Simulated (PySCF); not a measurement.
Lowest empty level (eV) of eight halogen compounds: PBE beside ωB97X, computed with PySCF for isolated molecules in the bases named; differences from unrounded values. The eight are the first of their class met in an unordered collection, after screening for sound electronic states; none was chosen by its value. Each molecule has one DFT geometry for both levels.

| molecule | basis | ωB97X | PBE | difference |
|---|---|---|---|---|
| C5H3Br, SMILES C#CC(Br)=C=C | def2-TZVP | 0.61 | -2.47 | -3.08 |
| 2-bromoprop-1-ene (C₃H₅Br), SMILES BrC(C)=C | def2-TZVP | 2.01 | -1.17 | -3.18 |
| (E)-2-chlorobut-2-ene (C4H7Cl), SMILES C/C=C(\C)Cl | def2-TZVP | 2.41 | -0.78 | -3.19 |
| 1-chloro-1-fluorocyclobutane (C₄H₆ClF), SMILES FC1(Cl)CCC1 | def2-TZVP | 2.74 | -0.60 | -3.34 |
| C5H5Cl, SMILES C=C(Cl)C#CC | def2-TZVP | 0.91 | -2.04 | -2.95 |
| dibromo(difluoro)methane (CBr2F2), SMILES FC(F)(Br)Br | def2-TZVP | 0.29 | -2.89 | -3.18 |
| Se(F)(Et) (C₂H₅FSe), SMILES F[Se]CC | def2-TZVP | 0.63 | -2.64 | -3.28 |
| C5H7F, SMILES C1=C(F)C[C@H]1C | def2-TZVP | 2.73 | -0.48 | -3.21 |

PBE lies below ωB97X in 8 and above it in 0 of the eight; the mean signed difference is -3.18 and the largest -3.34 eV.
